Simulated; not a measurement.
All-electron atom: Es IV in [Xe] 4f14 5d10 5f10 6s1 6p6 6f1 (not the ground configuration).

Calculated with a radial shooting solver on a logarithmic mesh with Libxc functionals: Dirac Kohn-Sham, BLYP, spin-unpolarised, spherical densities, finite nucleus; open shells fill j = l - 1/2 first; Fermi nuclear charge, rms radius 5.85 fm (estimated from 0.836 A^(1/3) + 0.57 fm).

Energy parts (hartree):
| part | energy |
|---|---|
| total | -33966.5520 |
| kinetic | 43409.6243 |
| electron-nucleus | -89229.2840 |
| Hartree | 12403.1005 |
| exchange-correlation | -549.9928 |

Orbitals (lengths in bohr, moments of r in powers of bohr; r(90%) holds 90 % of the orbital's charge):
| orbital | occ. | eigenvalue (hartree) | <r> | <r^2> | <r^4> | r(90%) | small-component weight |
|---|---|---|---|---|---|---|---|
| 1s1/2 | 2 | -5094.821 | 0.01220 | 0.0002116 | 1.315e-07 | 0.0228 | 1.51e-01 |
| 2s1/2 | 2 | -980.2526 | 0.05032 | 0.003075 | 0.00001713 | 0.0801 | 3.62e-02 |
| 2p1/2 | 2 | -949.1720 | 0.04024 | 0.002077 | 9.520e-06 | 0.0688 | 3.65e-02 |
| 2p3/2 | 4 | -745.2026 | 0.05148 | 0.003233 | 0.00002059 | 0.0838 | 2.98e-02 |
| 3s1/2 | 2 | -254.1365 | 0.1315 | 0.01996 | 0.0006080 | 0.195 | 1.26e-02 |
| 3p1/2 | 2 | -239.6009 | 0.1229 | 0.01776 | 0.0005066 | 0.187 | 1.26e-02 |
| 3p3/2 | 4 | -191.7084 | 0.1430 | 0.02379 | 0.0008866 | 0.214 | 1.06e-02 |
| 3d3/2 | 4 | -168.7294 | 0.1227 | 0.01768 | 0.0005500 | 0.191 | 1.05e-02 |
| 3d5/2 | 6 | -159.4545 | 0.1285 | 0.01926 | 0.0006420 | 0.198 | 1.00e-02 |
| 4s1/2 | 2 | -68.42901 | 0.2839 | 0.09118 | 0.01190 | 0.407 | 4.70e-03 |
| 4p1/2 | 2 | -61.66165 | 0.2808 | 0.08997 | 0.01185 | 0.407 | 4.60e-03 |
| 4p3/2 | 4 | -48.72028 | 0.3193 | 0.1158 | 0.01948 | 0.461 | 3.84e-03 |
| 4d3/2 | 4 | -37.99730 | 0.3133 | 0.1130 | 0.01957 | 0.463 | 3.63e-03 |
| 4d5/2 | 6 | -35.68673 | 0.3243 | 0.1209 | 0.02231 | 0.479 | 3.45e-03 |
| 4f5/2 | 6 | -21.55539 | 0.3076 | 0.1101 | 0.02106 | 0.473 | 3.11e-03 |
| 4f7/2 | 8 | -20.91782 | 0.3129 | 0.1137 | 0.02241 | 0.480 | 3.04e-03 |
| 5s1/2 | 2 | -16.72963 | 0.5785 | 0.3744 | 0.1958 | 0.816 | 1.62e-03 |
| 5p1/2 | 2 | -13.94507 | 0.5961 | 0.3993 | 0.2264 | 0.847 | 1.52e-03 |
| 5p3/2 | 4 | -10.61884 | 0.6769 | 0.5145 | 0.3766 | 0.962 | 1.23e-03 |
| 5d3/2 | 4 | -6.53075 | 0.7410 | 0.6235 | 0.5819 | 1.08 | 1.02e-03 |
| 5d5/2 | 6 | -6.03595 | 0.7685 | 0.6705 | 0.6744 | 1.12 | 9.57e-04 |
| 5f5/2 | 6 | -1.57258 | 1.055 | 1.330 | 3.380 | 1.65 | 5.32e-04 |
| 5f7/2 | 4 | -1.50015 | 1.082 | 1.403 | 3.788 | 1.70 | 5.08e-04 |
| 6s1/2 | 1 | -3.46557 | 1.254 | 1.755 | 4.378 | 1.78 | 4.08e-04 |
| 6p1/2 | 2 | -2.61053 | 1.378 | 2.128 | 6.600 | 1.97 | 3.36e-04 |
| 6p3/2 | 4 | -2.04015 | 1.605 | 2.883 | 12.13 | 2.30 | 2.48e-04 |
| 6f5/2 | 1 | -0.42475 | 4.341 | 21.17 | 670.0 | 6.33 | 3.42e-05 |
| 6f7/2 | 0 | -0.42165 | 4.386 | 21.60 | 695.2 | 6.39 | 3.43e-05 |

The highest occupied level is 6f5/2 at -11.558 eV. The electron density at the nucleus is 1.12e+07 e/bohr^3.

Cost: the run behind this took 0.28 s of wall time on one thread (processor not recorded).
